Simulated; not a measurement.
A search over several starts for the lowest SCF solution of AgCClO⁺, that is Ag(CO)Cl with one electron fewer at the given spin, in a small basis.

```yaml
crystal:
  periodic: [false, false, false]
  atoms:
    - {symbol: Ag, position_ang: [-0.004422, 0.003747, -0.699822]}
    - {symbol: C, position_ang: [0.002806, -0.002413, 1.256086]}
    - {symbol: O, position_ang: [0.008749, -0.007673, 2.395431]}
    - {symbol: Cl, position_ang: [-0.007133, 0.006349, -2.951694]}
basis:
  gaussian: {orbitals: def2-SVP}
total_charge: 1
magnetization: {spin_polarized: true, initial_magnetization: 1}
hamiltonian: {xc: pbe0, dispersion: d4}
output: {orbitals: {seedname: orbitals}}
```

```sh
$ dft run in.yaml --threads 4 --pin off --events-out ev --progress --plain --max-ram 3916MiB
```

Shortened log:

```
Functional definition: PBE0
760 factors; integrals over basis functions are off by at most 9.6e-4 eV
mean field evaluation 1: about -19576.6253 eV, gradient 3.8e1 eV
mean field evaluation 2: about -19554.8127 eV, gradient 8.2e1 eV
mean field evaluation 4: about -19582.4549 eV, gradient 6.0e0 eV
mean field evaluation 8: about -19582.7816 eV, gradient 6.4e-1 eV
mean field evaluation 16: about -19582.7839 eV, gradient 9.0e-4 eV
mean field evaluation 32: about -19582.7839 eV, gradient 1.0e-5 eV
mean field evaluation 64: about -19582.7839 eV, gradient 3.0e-5 eV
mean field -19582.78387056 eV, -719.6540335553 hartree, gradient 6.6e-7 eV, S^2 0.752929; 4 other end points of the search recorded, 0 dependent functions left out
reference -19582.78390415 eV, -719.6540347899 hartree; 25, 24 occupied and 52, 53 virtual orbitals, 760 factors
Total energy: -19582.85539818 eV, -719.6566621471 hartree
```

It took 22 s on 4 threads of Arm Neoverse V1 on a shared host.

In the def2 sets Ag takes a core potential; there is no spin–orbit coupling.
